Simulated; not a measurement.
Reaction (ligand exchange at the Sc–C bond): `[CH3][Sc]([NH2])[O][SiH3]` + `O[SiH3]` → `[NH2][Sc]([O][SiH3])[O][SiH3]` + CH₄

Computed with an electronic-structure code on PBE0-D4/def2-TZVP structures; ΔE is electronic, products minus reactants. CCSD(T)/CBS is the MP2 limit (def2-TZVPP, def2-QZVPP) plus CCSD(T) − MP2 in def2-TZVPP, frozen cores. This one scheme is used for every species. For Sc outer-core shells are correlated without core-valence functions, which leaves a few kJ/mol of doubt a bond. Scalar relativity is left out up to krypton. Each species was taken in one conformer, which may not be the lowest.

```
                        species  CCSD(T)/def2-TZVPP energy (Eh)
    `[CH3][Sc]([NH2])[O][SiH3]`                     -1221.93165
                      `O[SiH3]`                      -366.62321
`[NH2][Sc]([O][SiH3])[O][SiH3]`                     -1548.20466
                            CH₄                       -40.43861
```

(1) Work out ΔE.

Largest T1 diagnostic among the species: 0.015.

Answers

(1) ΔE = (-1548.20466) + (-40.43861) − (-1221.93165) − (-366.62321) = -0.08841 Eh = -232.1 kJ/mol. CCSD(T)/CBS gives -229.5 kJ/mol.

Leaving LDA and LC-ωPBE aside and taking each functional with its dispersion term where it has one, the values, not all of them listed here, spread over 14.4 kJ/mol, from BHLYP-D4 to revPBE-D4. From BLYP to BHLYP (50 % exact exchange), in def2-TZVPP and without D4, ΔE moves by −3.6 kJ/mol. At CCSD(T), def2-SVP lies −30.5 kJ/mol from the extrapolated value and def2-TZVPP −2.6 kJ/mol.

Wall times of runs on species here (5 to 14 atoms): PBE-D4/def2-TZVPP single point (4 runs), 0.3 to 9.5 s each on 2 threads, plus one NVIDIA H100 GPU for 2 of the runs; PBE0-D4/def2-TZVP vibrational analysis (4 runs), 1.7 s to 2.5 min each on 2 threads, plus one NVIDIA H100 GPU for 2 of the runs. The processor was AMD EPYC 7R13 (where recorded). Some hosts and some GPUs were shared, and the program was a development build.
